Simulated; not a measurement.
Reactions of `O[SiH2]P[SiH3]`.

Gas-phase electronic energies from the program, PBE0-D4/def2-TZVP geometries. CCSD(T)/CBS adds triple-zeta CCSD(T) − MP2 to the extrapolated MP2 energy (def2 sets, frozen cores). This one scheme is used for every species. Elements past krypton have def2 core potentials. For W outer-core shells are correlated without core-valence functions, which leaves a few kJ/mol of doubt a bond. One conformer a species, not always the lowest.

```
                                                                                        reaction  HF/CBS(def2) (kJ/mol)
                                 `O[SiH2]P[SiH3]` + `CO[SiH2]N` → `CO[SiH2]N[SiH2]O` + `[SiH3]P`                    -56
                               `O[SiH2]P[SiH3]` + `O[SiH](O)O` → `O[SiH2]O[SiH](O)O` + `[SiH3]P`                   -129
                           `O[SiH2]P[SiH3]` + `O[SiH](Cl)Cl` → `O[SiH2]O[SiH](Cl)Cl` + `[SiH3]P`                   -129
                               `O[SiH2]P[SiH3]` + `N[SiH](O)F` → `O[SiH2]N[SiH](O)F` + `[SiH3]P`                    -64
                                     `O[SiH2]P[SiH3]` + `C=C(O)F` → `O[SiH2]PO` + `C=C(F)[SiH3]`                     12
`O[SiH2]P[SiH3]` + `[F][W]([F])([F])([F])=[S]` → `F[SiH2]P[SiH3]` + `[OH][W]([F])([F])([F])=[S]`                    -17
```

Task: Give the CCSD(T)/CBS values in the same order. (An estimate is asked.)

Result: The calculation gave: -44, -102, -99, -44, 20, -14 kJ/mol.

Largest T1 diagnostic: 0.021, for `[OH][W]([F])([F])([F])=[S]`.

Wall-clock times of runs on species here (6 to 15 atoms): PBE0-D4/def2-TZVP relaxation (16 runs), 14 s to 4.3 min each on 2 to 4 threads, plus one NVIDIA H100 GPU for 5 of the runs; PBE0-D4/def2-TZVP vibrational analysis (9 runs), 56 s to 5.4 min each on 2 to 4 threads. They ran on various AMD EPYC, Arm Neoverse and Intel Xeon processors (where recorded). Some hosts and some GPUs were shared, so the times are rough. The program was a development build.
